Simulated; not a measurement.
Coulomb parameter of the 6d shell of neutral roentgenium in the model configuration [Rn] 5f14 6d9.5 7s1.5, as a second difference U = [E(n + 0.5) + E(n - 0.5) - 2 E(n)] / (0.5)^2 with all orbitals relaxed. "Bare": the charge of the atom changes with n. "Screened": the 7s shell takes up the change at fixed total charge, which measures U(6d,6d) + U(7s,7s) - 2 U(6d,7s). Method: scalar-relativistic Kohn-Sham, BLYP, spin-unpolarised, spherical densities, finite nucleus; Fermi nuclear charge, rms radius 6.05 fm (estimated from 0.836 A^(1/3) + 0.57 fm); computed with a radial shooting solver on a logarithmic mesh with Libxc functionals.

case                   configuration  E - E(n) (eV)
start          [Rn] 5f14 6d9.5 7s1.5          0.000
bare +0.5       [Rn] 5f14 6d10 7s1.5         -2.249
bare -0.5        [Rn] 5f14 6d9 7s1.5          4.540
screened +0.5     [Rn] 5f14 6d10 7s1          0.948
screened -0.5      [Rn] 5f14 6d9 7s2         -0.835

U(bare) = 9.164 eV, U(screened by 7s) = 0.449 eV, against the Slater integral F0(6d,6d) = 13.415 eV with frozen orbitals. The step up makes a negative ion, whose loosely bound charge lowers the bare value.

Time and hardware: 5 timed runs behind this took 0.18 to 0.2 s of wall time each (median 0.19 s), on one thread of Intel Xeon Platinum 8375C. The hosts were shared with other jobs, which can slow a run.
